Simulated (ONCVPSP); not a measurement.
**PBE ONCV dataset for I (Z = 53), scalar-relativistic all-electron reference.**

Input for ONCVPSP 4.0.1:

```
# ATOM AND REFERENCE CONFIGURATION
# atsym  z   nc   nv     iexc    psfile
  I 53.00    8    3        4      upf
#
#   n    l    f
    1    0    2.00
    2    0    2.00
    2    1    6.00
    3    0    2.00
    3    1    6.00
    3    2   10.00
    4    0    2.00
    4    1    6.00
    4    2   10.00
    5    0    2.00
    5    1    5.00
#
# PSEUDOPOTENTIAL AND OPTIMIZATION
# lmax
    2
#
#   l,   rc,      ep,       ncon, nbas, qcut
    0    1.70    0.00    3    7    3.80
    1    2.15    0.00    4    9    3.60
    2    0.40    0.00    5   10   26.40
#
# LOCAL POTENTIAL
# lloc, lpopt,  rc(5),   dvloc0
    4    5    0.35    4.00
#
# VANDERBILT-KLEINMAN-BYLANDER PROJECTORs
# l, nproj, debl
    0    2    3.80
    1    1    3.10
    2    1    2.00
#
# MODEL CORE CHARGE
# icmod, fcfact, rcfact
    3    2.25    1.30
#
# LOG DERIVATIVE ANALYSIS
# epsh1, epsh2, depsh
   -3.00    5.00    0.02
#
# OUTPUT GRID
# rlmax, drl
    6.00    0.01
#
# TEST CONFIGURATIONS
# ncnf
    4
# nvcnf
#   n    l    f
    3
    4    2   10.00
    5    0    2.00
    5    1    4.00
#
    3
    4    2   10.00
    5    0    2.00
    5    1    3.00
#
    3
    4    2   10.00
    5    0    2.00
    5    1    2.00
#
    3
    4    2   10.00
    5    0    1.00
    5    1    5.00
#
```

Command:

```bash
oncvpsp.x < I.dat > I.out
```

Output (shortened: citation, most of the input echo, consistency checks and plot data are left out):

```
[... start of the log left out ...]

    Fraction of norm inside rc  0.097215
    Optimizing pswf for qcut=   3.80 a_B^-1,  ecut=   7.21 Ha
    Residual kinetic energy error=  5.83D-02 Ha

    Energy error per electron        Cutoff
         Ha          eV             Ha
         0.01000     0.27211       10.28
         0.00100     0.02721       27.46
         0.00010     0.00272       51.68
         0.00001     0.00027       62.06

Calculating optimized projector #   1

 for l=   1

    Fraction of norm inside rc  0.416090
    Optimizing pswf for qcut=   3.61 a_B^-1,  ecut=   6.51 Ha
    Residual kinetic energy error=  1.30D-03 Ha

    Energy error per electron        Cutoff
         Ha          eV             Ha
         0.01000     0.27211        2.35
         0.00100     0.02721        7.25
         0.00010     0.00272       48.40
         0.00001     0.00027       59.57

Calculating optimized projector #   1

 for l=   2

    Fraction of norm inside rc  0.060890
    Optimizing pswf for qcut=  26.36 a_B^-1,  ecut= 347.37 Ha
    Residual kinetic energy error=  5.59D-02 Ha
 ERROR pspot:  first pseudo wave function has node,          program will stop
 ERROR pspot: try changing psp parameters for this l
```

The run stopped because the optimised pseudo-wave of the first projector has a node, so the radial equation cannot be inverted for a potential.

The run took about 1.2 s on one core of a shared server CPU.
